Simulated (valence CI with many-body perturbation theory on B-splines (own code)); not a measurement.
Energy levels of Cn⁶²⁺

Computed by relativistic CI+MBPT: four valence electrons over a frozen Dirac-Fock core [Kr] 4d10, a basis of 7 s, 7 p, 7 d, 7 f, 4 g, 2 h functions for each j, with the one-electron correlation potential Σ1, the two-electron term Σ2, the three-electron term Σ3, Breit, model QED; selected CI, second order for the rest, scaled by the run's own slope (own B-spline code, finite nucleus).

The last digits are not significant, and no measured levels were compared; by estimate large intervals hold to a few tenths of a per cent, small ones and those within an open d or f shell to about a per cent. The list stops below the first excitations out of the core. The start configuration was taken from a lighter ion of the sequence.

Levels 1 to 45 of 107, with energies above the lowest level, (4f5/2^4) J=4. "Leading %" is the weight of the configuration and term that name the level; weights of strongly mixed levels are sums over their largest components and can fall short. In the jj column 3d3/2^4 stands for four electrons in 3d with j = 3/2. Lifetimes count E1, E2, E3, M1 and M2 decay at the calculated energies, and are blank where another channel may lead or the interval is too uncertain; long ones can be off by a factor of two.

| No. | Configuration | Term | J | E (cm⁻¹) | Leading % | g | Lifetime | Second component | Leading jj |
| --- | --- | --- | --- | --- | --- | --- | --- | --- | --- |
| 1 | 4f4 | 3H | 4 | 0 | 41 | 0.797 |  | 32 % 4f4 5I | 4f5/2^4 (98 %) |
| 2 | 4f4 | 3F | 2 | 59035 | 40 | 0.847 | 22.7 s | 16 % 4f4 3D | 4f5/2^4 (99 %) |
| 3 | 4f4 | 3P | 0 | 192860 | 61 |  | 88.5 ms | 24 % 4f4 5D | 4f5/2^4 (99 %) |
| 4 | 4f4 | 5I | 5 | 315110 | 63 | 0.948 | 971 ns | 30 % 4f4 3H | 4f5/2^3 4f7/2 (98 %) |
| 5 | 4f4 | 5I | 4 | 347560 | 37 | 0.938 | 1.27 μs | 20 % 4f4 3F | 4f5/2^3 4f7/2 (97 %) |
| 6 | 4f4 | 5F | 1 | 363970 | 56 | 0.284 | 1.96 μs | 36 % 4f4 3D | 4f5/2^3 4f7/2 (99 %) |
| 7 | 4f4 | 3K | 6 | 370390 | 44 | 0.957 | 375 μs | 22 % 4f4 5I | 4f5/2^3 4f7/2 (97 %) |
| 8 | 4f4 | 3L | 7 | 376440 | 39 | 0.972 | 384 ms | 33 % 4f4 3K | 4f5/2^3 4f7/2 (98 %) |
| 9 | 4f4 | 3G | 3 | 379810 | 47 | 0.931 | 3.13 μs | 19 % 4f4 5F | 4f5/2^3 4f7/2 (99 %) |
| 10 | 4f4 | 3M | 8 | 380520 | 36 | 0.983 | 2.22 s | 28 % 4f4 1L | 4f5/2^3 4f7/2 (99 %) |
| 11 | 4f4 | 5G | 2 | 384280 | 38 | 0.787 | 2.23 μs | 18 % 4f4 3D | 4f5/2^3 4f7/2 (99 %) |
| 12 | 4f4 | 3F | 3 | 392830 | 35 | 1.072 | 968 ns | 35 % 4f4 5G | 4f5/2^3 4f7/2 (100 %) |
| 13 | 4f4 | 3P | 2 | 408920 | 30 | 1.259 | 6.33 μs | 21 % 4f4 1D | 4f5/2^3 4f7/2 (98 %) |
| 14 | 4f4 | 3I | 5 | 430800 | 24 | 1.032 | 15.4 μs | 24 % 4f4 1H | 4f5/2^3 4f7/2 (98 %) |
| 15 | 4f4 | 3F | 4 | 466830 | 30 | 1.092 | 23.1 μs | 27 % 4f4 1G | 4f5/2^3 4f7/2 (98 %) |
| 16 | 4f4 | 5D | 1 | 496610 | 55 | 1.490 | 1.40 μs | 44 % 4f4 3P | 4f5/2^3 4f7/2 (99 %) |
| 17 | 4f4 | 3H | 6 | 526730 | 28 | 1.028 | 218 μs | 25 % 4f4 1I | 4f5/2^3 4f7/2 (97 %) |
| 18 | 4f4 | 3G | 4 | 528340 | 24 | 1.052 | 20.4 μs | 21 % 4f4 3H | 4f5/2^3 4f7/2 (94 %) |
| 19 | 4f4 | 3F | 3 | 563360 | 28 | 1.110 | 51.3 μs | 18 % 4f4 3D | 4f5/2^3 4f7/2 (95 %) |
| 20 | 4f4 | 3H | 5 | 563750 | 27 | 1.066 |  | 24 % 4f4 3G | 4f5/2^3 4f7/2 (92 %) |
| 21 | 4f4 | 5D | 2 | 565600 | 27 | 1.210 | 14.1 μs | 19 % 4f4 3P | 4f5/2^3 4f7/2 (93 %) |
| 22 | 4f4 | 5I | 6 | 660990 | 65 | 1.023 | 547 ns | 21 % 4f4 3K | 4f5/2^2 4f7/2^2 (98 %) |
| 23 | 4f4 | 5I | 7 | 693220 | 44 | 1.040 | 1.03 μs | 32 % 4f4 3L | 4f5/2^2 4f7/2^2 (97 %) |
| 24 | 4f4 | 3M | 8 | 705220 | 39 | 1.049 | 1.13 μs | 34 % 4f4 3K | 4f5/2^2 4f7/2^2 (98 %) |
| 25 | 4f4 | 3H | 4 | 713550 | 24 | 0.991 | 560 ns | 22 % 4f4 5F | 4f5/2^2 4f7/2^2 (98 %) |
| 26 | 4f4 | 5I | 5 | 714320 | 22 | 1.078 | 725 ns | 20 % 4f4 3G | 4f5/2^2 4f7/2^2 (97 %) |
| 27 | 4f4 | 5F | 2 | 723630 | 61 | 0.979 | 682 ns | 32 % 4f4 1D | 4f5/2^2 4f7/2^2 (99 %) |
| 28 | 4f4 | 3G | 3 | 728110 | 42 | 0.962 | 731 ns | 28 % 4f4 5F | 4f5/2^2 4f7/2^2 (99 %) |
| 29 | 4f4 | 3P | 1 | 740140 | 62 | 0.999 | 1.03 μs | 27 % 4f4 5F | 4f5/2^2 4f7/2^2 (99 %) |
| 30 | 4f4 | 3M | 9 | 742040 | 74 | 1.026 | 1.62 μs | 26 % 4f4 3L | 4f5/2^2 4f7/2^2 (100 %) |
| 31 | 4f4 | 5S | 2 | 742620 | 43 | 1.324 | 815 ns | 21 % 4f4 1D | 4f5/2^2 4f7/2^2 (97 %) |
| 32 | 4f4 | 3L | 8 | 749170 | 58 | 1.007 | 3.38 μs | 35 % 4f4 1L | 4f5/2^2 4f7/2^2 (99 %) |
| 33 | 4f4 | 3F | 4 | 754320 | 41 | 1.201 | 1.09 μs | 21 % 4f4 5F | 4f5/2^2 4f7/2^2 (98 %) |
| 34 | 4f4 | 3P | 0 | 764350 | 89 |  |  | 10 % 4f4 5D | 4f5/2^2 4f7/2^2 (99 %) |
| 35 | 4f4 | 3I | 6 | 764860 | 41 | 1.021 | 1.83 μs | 33 % 4f4 3H | 4f5/2^2 4f7/2^2 (98 %) |
| 36 | 4f4 | 3H | 5 | 766420 | 35 | 1.024 | 1.53 μs | 29 % 4f4 3I | 4f5/2^2 4f7/2^2 (97 %) |
| 37 | 4f4 | 3F | 2 | 767900 | 38 | 0.720 | 760 ns | 30 % 4f4 5G | 4f5/2^2 4f7/2^2 (99 %) |
| 38 | 4f4 | 5G | 4 | 768610 | 41 | 1.093 | 741 ns | 15 % 4f4 1G | 4f5/2^2 4f7/2^2 (95 %) |
| 39 | 4f4 | 3D | 3 | 776960 | 36 | 1.156 | 1.57 μs | 35 % 4f4 3F | 4f5/2^2 4f7/2^2 (97 %) |
| 40 | 4f4 | 3I | 7 | 777140 | 34 | 1.026 |  | 31 % 4f4 1K | 4f5/2^2 4f7/2^2 (98 %) |
| 41 | 4f4 | 1I | 6 | 786190 | 33 | 1.056 | 2.37 μs | 26 % 4f4 3H | 4f5/2^2 4f7/2^2 (97 %) |
| 42 | 4f4 | 1N | 10 | 798190 | 60 | 1.029 | 774 μs | 40 % 4f4 3M | 4f5/2^2 4f7/2^2 (99 %) |
| 43 | 4f4 | 3H | 4 | 813220 | 40 | 1.087 | 1.24 μs | 30 % 4f4 3F | 4f5/2^2 4f7/2^2 (99 %) |
| 44 | 4f4 | 3H | 5 | 817690 | 30 | 1.056 |  | 21 % 4f4 3I | 4f5/2^2 4f7/2^2 (95 %) |
| 45 | 4f4 | 3K | 6 | 823830 | 41 | 1.059 | 1.39 μs | 26 % 4f4 5G | 4f5/2^2 4f7/2^2 (98 %) |

Where two levels of one J and parity lie close, their mixing, g and order are uncertain.

The ionisation energy to 4f3 4I°_9/2 of the next ion comes out as 4047.5 eV. All 107 levels together are meant to be complete up to 2715800 cm⁻¹.

Run time: the run behind this took 92 s on one thread of Intel Xeon at 2.3 GHz. The host was shared with other jobs, which can slow a run.
